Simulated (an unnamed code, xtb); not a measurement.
## Isomers of C4H2BrClF2 in order of energy

4 gas-phase structures of C4H2BrClF2, from a drawn sample of its isomers (lower ones may exist). Each was relaxed with GFN2-xTB; where two conformers were screened, the lower at r2SCAN-D4/def2-SVP is listed:

A. `FC(F)(Cl)C1=C(Br)C1`, a singlet
B. `FC1=C(Cl)[C@](F)(Br)C1`, a singlet
C. `FCC1=C(Cl)[C@]1(F)Br`, a singlet
D. `FC(F)(Br)C#CCCl`, a singlet

Estimate their order in r2SCAN-D4/def2-SVP energy at these geometries, lowest first.

Calculated order at r2SCAN-D4/def2-SVP: B (0.000), D (0.642), A (0.908), C (1.044) eV.

Energies above the lowest of each column, in eV; the last columns are at B3LYP/def2-SVP geometries and were run for some of them only (a dash: not run or not comparable):

```
structure  GFN2-xTB  HF/STO-3G  r2SCAN-D4/def2-SVP  B3LYP/def2-SVP  CCSD(T)/def2-SVP + ΔMP2/def2-TZVPP
        B     0.000      0.000               0.000           0.000                               0.000
        D     0.620      0.830               0.642           0.426                               0.477
        A     1.235      1.424               0.908           0.881                               1.019
        C     0.996      1.797               1.044               –                                   –
```

Every level run on B puts it lowest or level with the lowest. Flexible structures stand in one conformer each, not always the lowest. Frequencies (GFN2-xTB) were run for A, B, D alone. The ΔMP2 step shifts differences by up to 0.185 eV, which makes them less sure. ΔMP2 is the change of the MP2 energy from the smaller to the larger basis.

Over these structures GFN2-xTB departs from r2SCAN-D4/def2-SVP by 0.131 eV on average once a common shift is removed. The r2SCAN-D4/def2-SVP energy: about 2.5 s on a shared host (unnamed code).

Hardware used for the timed run behind this: 4 threads of Arm Neoverse V1. The machine was shared with other jobs. The unnamed code was a development build.
